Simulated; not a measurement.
The same molecule with X = B, Al, In. PBE0-D4/def2-TZVP geometries, multiplicity 1. Each molecule was computed in one conformer, which needn't be the lowest.

Elements past krypton have def2 core potentials. Scalar relativity is left out up to krypton.

| X | molecule | mean X–Br bond length / Å | mean X–H bond length / Å | mean X–O bond length / Å | HOMO energy (ωB97M-V/def2-TZVPP) / eV | zero-point energy (PBE0-D4/def2-TZVP) / kJ/mol | HOMO–LUMO gap (PBE/def2-TZVPP) / eV |
| --- | --- | --- | --- | --- | --- | --- | --- |
| Al | `C[O][AlH][Br]` | 2.257 | 1.565 | 1.672 | -10.76 | 132.2 | 5.32 |
| In | `C[O][InH][Br]` | 2.471 | 1.691 | 1.964 | -10.13 | 126.4 | 4.00 |

Problem. Give the row for X = B, `COBBr`. (Best estimate.)

Solution. The program gave:
```
X  molecule  mean X–Br bond length / Å  mean X–H bond length / Å  mean X–O bond length / Å  HOMO energy (ωB97M-V/def2-TZVPP) / eV  zero-point energy (PBE0-D4/def2-TZVP) / kJ/mol  HOMO–LUMO gap (PBE/def2-TZVPP) / eV
B   `COBBr`                      1.919                     1.195                     1.331                                 -10.39                                           148.0                                 5.41
```

From B to In the mean X–Br bond length rises at each step, by 0.552 Å in all; the mean X–H bond length rises at each step, by 0.496 Å in all; the mean X–O bond length rises at each step, by 0.633 Å in all; the HOMO energy (ωB97M-V/def2-TZVPP) isn't monotonic: highest at In, lowest at Al; the zero-point energy (PBE0-D4/def2-TZVP) falls at each step, by 21.6 kJ/mol in all; the HOMO–LUMO gap (PBE/def2-TZVPP) falls at each step, by 1.41 eV in all. Bonds lengthen as the atom grows down the group.

Spin–orbit coupling is left out; it splits and shifts lone-pair levels of the heavy atoms by tenths of an eV.

Positive LUMOs are unbound, so they and the gaps depend on the basis.

Wall-clock times of runs on species here (8 atoms): PBE0-D4/def2-TZVPP single point (3 runs), 1.4 to 2.5 s each; B97M-V/def2-TZVPP single point (3 runs), 3.9 to 8 s each; wB97M-V/def2-TZVPP single point (3 runs), 4.8 to 8.5 s each; PBE0-D4/def2-TZVP relaxation (3 runs), 11 to 20 s each; PBE0-D4/def2-TZVP vibrational analysis (3 runs), 51 to 93 s each. They ran on 2 to 4 threads of Arm Neoverse V2 (where recorded). Some hosts were shared, and the program was a development build.
